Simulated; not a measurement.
Reactions of CH4ClFSi (`C[SiH](F)Cl`).

Isolated molecules relaxed with PBE0-D4/def2-TZVP; ΔE leaves out vibrations. CCSD(T)/CBS is the MP2 limit (def2-TZVPP, def2-QZVPP) plus CCSD(T) − MP2 in def2-TZVPP, frozen cores. This one scheme is used for every species. Elements past krypton have def2 core potentials. For Ga, In outer-core shells are correlated without core-valence functions, which leaves a few kJ/mol of doubt a bond. Scalar relativity is left out up to krypton. One conformer a species, not always the lowest.

```json
{"reaction": "`C[SiH](F)Cl` + `BC` → `BC[SiH](C)Cl` + H–F", "CCSD/CBS(def2) (kJ/mol)": "127"}
{"reaction": "`C[SiH](F)Cl` + `O=C=[N][GaH][Cl]` → `C[Si](F)(Cl)N=C=O` + `[Cl][GaH2]`", "CCSD/CBS(def2) (kJ/mol)": "-19"}
{"reaction": "`C[SiH](F)Cl` + `CCO[SiH3]` → `CCO[Si](C)(F)Cl` + SiH₄", "CCSD/CBS(def2) (kJ/mol)": "-36"}
{"reaction": "`C[SiH](F)Cl` + `BO` → `BO[SiH](C)F` + HCl", "CCSD/CBS(def2) (kJ/mol)": "0"}
{"reaction": "`C[SiH](F)Cl` + `[SiH3][SiH2][InH2]` → `F[SiH](Cl)[SiH2][SiH3]` + `[CH3][InH2]`", "CCSD/CBS(def2) (kJ/mol)": "75"}
```

(1) Give the CCSD(T)/CBS values in the same order. (Best estimate.)

Largest T1 diagnostic: 0.015, for `O=C=[N][GaH][Cl]`.

## Answers

(1) The calculation gave: 122, -18, -38, 1, 74 kJ/mol.

Wall-clock times of runs on species here: PBE0-D4/def2-TZVP vibrational analysis (12 runs), 1.2 s to 3 min each. They ran on 2 to 4 threads of various AMD EPYC and Arm Neoverse processors (where recorded), plus one NVIDIA H100 GPU for one of the runs. Some shared hosts and GPUs; development build.
